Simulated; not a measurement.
A set of 12 reactions (ligand exchange), with CCSD(T)/CBS values in kJ/mol:

```json
{"reaction": "`C=C=[CH][ZnH]` + `BS` → `B[S][ZnH]` + `C=C=C`", "ΔE": "-84.1"}
{"reaction": "`C[SiH2]N(C)[SiH3]` + `[NH2][ZnH]` → `C[SiH2][NH][ZnH]` + `CN[SiH3]`", "ΔE": "-8.2"}
{"reaction": "`[GeH3][C]#[C][GeH3]` + `CN[SiH2]O` → `C[N]([GeH3])[SiH2]O` + `C#[C][GeH3]`", "ΔE": "8.4"}
{"reaction": "`CN([SiH3])[SiH2]F` + `C[SiH2]N` → `C[SiH2]N[SiH2]F` + `CN[SiH3]`", "ΔE": "-3.1"}
{"reaction": "`CC(=O)O[SiH2]F` + H–F → `F[SiH2]F` + `CC(=O)O`", "ΔE": "-50.9"}
{"reaction": "`ClB[CH2][SnH3]` + `O=CO` → `O=C[O][SnH3]` + `CBCl`", "ΔE": "-39.5"}
{"reaction": "`CC([SiH3])CCl` + `CC(=N)O` → `C/C(O)=N\\[SiH3]` + `CCCCl`", "ΔE": "-55.4"}
{"reaction": "`BBr` + `OBF` → `BOBF` + HBr", "ΔE": "-24.9"}
{"reaction": "`CN([SiH3])[SiH2]F` + `C#C[SeH]` → `C#C[Se][SiH3]` + `CN[SiH2]F`", "ΔE": "-14.3"}
{"reaction": "`C/C=[C](/F)[ZnH]` + HBr → `[ZnH][Br]` + `C/C=C\\F`", "ΔE": "-174.5"}
{"reaction": "`[SiH3][O][GaH][Br]` + `C[SeH]` → `C[Se][SiH3]` + `[OH][GaH][Br]`", "ΔE": "37.3"}
{"reaction": "`[SiH3]O[Si]O[SiH3]` + `N[Si](N)(O)O` → `N[Si](N)(O)O[SiH3]` + `O[Si]O[SiH3]`", "ΔE": "-11.6"}
```

Program: an electronic-structure code. Geometries: PBE0-D4/def2-TZVP. ΔE: electronic, gas phase. CCSD(T)/CBS adds triple-zeta CCSD(T) − MP2 to the extrapolated MP2 energy (def2 sets, frozen cores). This one scheme is used for every species. Double bonds are as drawn, so ΔE can hold a change between cis and trans. Functionals use def2-TZVPP. B3LYP here is the variant with VWN-RPA as its local correlation; programs differ in this. def2 core potentials past Kr. For Br, Ga, Ge, Se, Sn outer-core shells are correlated without core-valence functions, which leaves a few kJ/mol of doubt a bond. Scalar relativity is left out up to krypton. Each species was taken in one conformer, which may not be the lowest.

Q: Give the mean, mean absolute and largest difference (level minus CCSD(T)/CBS, kJ/mol) for: PBE-D4, PBE0-D4, B3LYP-D4, B2PLYP, PBE, r2SCAN, PBE0, CCSD/def2-TZVPP, CCSD(T)/def2-TZVPP, MP2/def2-QZVPP, SCS-MP2/def2-QZVPP, HF/CBS(def2), MP2/CBS(def2), CCSD/CBS(def2). (Best estimate.)

A: the program gave:
```
             level  mean  mean absolute  largest
            PBE-D4   0.9            5.9    -15.8
           PBE0-D4  -0.2            3.4     -9.6
          B3LYP-D4  -0.3            3.5      7.3
            B2PLYP  -0.8            4.5     -9.9
               PBE  -0.2            6.8    -16.0
            r2SCAN  -1.4            3.8     -8.8
              PBE0  -1.3            4.8     10.3
   CCSD/def2-TZVPP   1.2            3.2      8.7
CCSD(T)/def2-TZVPP   2.2            2.9      8.1
    MP2/def2-QZVPP   1.3            1.8      6.1
SCS-MP2/def2-QZVPP   0.3            2.4      6.6
      HF/CBS(def2)  -7.3           14.0    -36.9
     MP2/CBS(def2)   0.5            2.0      4.2
    CCSD/CBS(def2)  -1.0            1.9     -6.2
```

The largest T1 diagnostic in the set is 0.017, for `B[S][ZnH]` (customary mark 0.02).

CCSD(T)/CBS is a level of theory with its own doubt, and the functionals carry their triple-zeta basis error, so these figures describe this set and don't rank the functionals.

Wall times of runs on species here (2 to 16 atoms): PBE-D4/def2-TZVPP single point (45 runs), 0.2 to 5.5 s each on 2 to 4 threads, plus one NVIDIA H100 GPU for 3 of the runs; PBE0-D4/def2-TZVPP single point (45 runs), 0.15 to 7 s each on 2 to 4 threads, plus one NVIDIA H100 GPU for 3 of the runs; CCSD(T)/def2-QZVPP single point (9 runs), 0.75 s to 8 min each on 2 to 4 threads, plus one NVIDIA H100 GPU for one of the runs; MP2/def2-QZVPP single point (30 runs), 4 to 43 s each on 2 to 4 threads, plus one NVIDIA H100 GPU for 3 of the runs; CCSD(T)/def2-TZVPP single point (39 runs), 0.25 s to 11 min each on 2 to 4 threads, plus one NVIDIA H100 GPU for 5 of the runs; PBE0-D4/def2-TZVP vibrational analysis (36 runs), 1.2 s to 4.9 min each on 2 to 4 threads, plus one NVIDIA H100 GPU for one of the runs. They ran on various AMD EPYC, Arm Neoverse and Intel Xeon processors (where recorded). Some hosts and some GPUs were shared, and the program was a development build.
